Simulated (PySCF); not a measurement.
**Spectroscopy problems**

- σ from GIAO-PBE0/pcSseg-1
- geometry from GFN2-xTB
- program: PySCF 2.14.0 with density-fitted response routines
- one computed conformer, non-relativistic, fast rotation and ring inversion assumed for equivalent nuclei, in vacuum

δ = σ(ref) − σ, references computed at the same level: ¹H (σ = 31.72 ppm) and ¹³C (σ = 186.93 ppm) vs TMS. Where no couplings were computed, multiplicities follow the n + 1 count of equivalent neighbours, and m marks all less simple cases (inequivalent or close neighbours, rings, F or P nearby). Shifts are as computed. Against solution values, carbons near 30 ppm lie about +3 ppm off and those near 130 ppm about +5 ppm. Of 1211 compounds with measured shifts, 218 miss one by over three times the rms of a fit or turn the order of signals round; such compounds aren't used in these exercises. OH and NH positions are gas-phase values without hydrogen bonding to other molecules.

(1) C6H6O3. ¹H NMR (400 MHz, computed): δ 7.62 (m, 1H), 5.73 (m, 1H), 5.12 (br s, 1H), 2.30 (s, 3H). ¹³C{¹H} NMR (computed): δ 185.5 (C), 166.3 (C), 149.7 (C), 128.7 (CH), 91.6 (CH), 28.6 (CH3). Give a structure.

(2) C7H8O3. ¹H NMR (600 MHz, computed): δ 8.34 (s, 1H), 7.23 (m, 1H), 6.31 (d, 1H), 5.70 (m, 1H), 2.75 (m, 1H), 2.54 (m, 1H), 2.20 (m, 1H), 2.19 (m, 1H). ¹³C{¹H} NMR (computed): δ 196.5, 165.1, 157.9, 135.5, 77.3, 32.3, 30.4. Identify the compound.

(3) C6H6O3. ¹H NMR (400 MHz, computed): δ 6.38 (s, 1H), 2.60 (q, 2H), 1.36 (t, 3H). ¹³C{¹H} NMR (computed): δ 173.1 (C), 170.8 (C), 164.4 (C), 132.3 (CH), 24.3 (CH2), 11.5 (CH3). Give a structure.

Results:

(1) SMILES CC(=O)c1ccc(O)o1. The formula gives 4 degrees of unsaturation (1 ring in the answer). 6 carbon signals for 6 carbons: no two carbons are equivalent. Carbon types of the structure: 3 × C, 2 × CH, 1 × CH3, leaving 1 H on heteroatoms. δC 185.5: ketone carbonyl carbon; the double bond to the heteroatom, with no lone-pair donor beside it, deshields it most. δC 166.3: aromatic carbon bearing oxygen; an ipso carbon deshielded by its heteroatom. δC 149.7: substituted aromatic carbon next to the ring oxygen. δC 128.7, 91.6: aromatic CH.

The data come from this structure; uniqueness wasn't tested.

(2) SMILES C1=CC(=O)[C@H](OC=O)CC1. Rings plus π bonds: 4 (1 ring in the answer). 7 carbon signals for 7 carbons: no two carbons are equivalent. Carbon types of the structure: 1 × C, 4 × CH, 2 × CH2, which accounts for all hydrogens. δC 196.5: ketone carbonyl carbon; low-lying n→π* states of the double bond to the heteroatom give a large paramagnetic term (-259 ppm). δC 165.1: ester carbonyl carbon; it is a carbonyl in resonance with an O or N lone pair, the region of acids, esters and amides. δC 157.9: β carbon of a C=C–C=O unit; conjugation with the carbonyl draws π density from the β position. δC 77.3: sp3 CH bonded to O, α to a carbonyl; the inductive effect lowers its shielding.

The data come from this structure; uniqueness wasn't tested.

(3) SMILES O=C1C(CC)=CC(=O)O1. The formula gives 4 degrees of unsaturation (1 ring in the answer). 6 carbon signals for 6 carbons: no two carbons are equivalent. Carbon types of the structure: 3 × C, 1 × CH, 1 × CH2, 1 × CH3, which accounts for all hydrogens. δC 173.1, 170.8: anhydride carbonyl carbon; it is a carbonyl in resonance with an O or N lone pair, the region of acids, esters and amides. δC 164.4, 132.3: β carbon of a C=C–C=O unit; conjugation with the carbonyl draws π density from the β position. δC 24.3: allylic sp3 CH2; aliphatic region, no heteroatom directly attached. δC 11.5: methyl carbon; a saturated carbon with 1 carbon neighbour and no heteroatom attached.

This is the structure that produced the data.

Cost: 3 timed runs behind this (PBE0/pcSseg-1 NMR shielding; inputs of 15 to 18 atoms) needed 22 to 39 s of wall time each, on one thread of Arm Neoverse V1 or Arm Neoverse V2. The hosts were shared, so the times are rough.
